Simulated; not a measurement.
All-electron atom: Pu17+ in [Xe] 4f14 5d9. All-electron calculation, Dirac Kohn-Sham, exchange-only PBE, spin-unpolarised, spherical densities, finite nucleus; open shells fill j = l - 1/2 first; Fermi nuclear charge, rms radius 5.8948 fm. Program: a radial shooting solver on a logarithmic mesh with Libxc functionals.

Normalised radial functions P(r) = r R(r) (large component), r in bohr:

r           5p1/2
0.002048   0.0588
0.002666   0.0762
0.0035     0.1001
0.004557   0.1310
0.005981   0.1726
0.007851   0.2256
0.01022    0.2873
0.01342    0.3565
0.01747    0.4166
0.02293    0.4464
0.02986    0.4079
0.0392     0.2578
0.05104   -0.0103
0.067     -0.3555
0.08794   -0.6009
0.1145    -0.5204
0.1503    -0.0105
0.1957     0.6374
0.2569     0.8649
0.3345     0.2796
0.4391    -0.7949
0.5717    -1.4643
0.7504    -1.3112
0.985     -0.6852
1.283     -0.2146
1.684     -0.0339
2.192     -0.0025

5p1/2: eigenvalue -580.58 eV, 3 radial nodes at r = 0.0506, 0.151, 0.360 bohr, <r> = 0.650 bohr, 90 % of the charge inside 0.920 bohr.

The run behind this needed 0.2 s of wall time on one thread (processor not recorded).
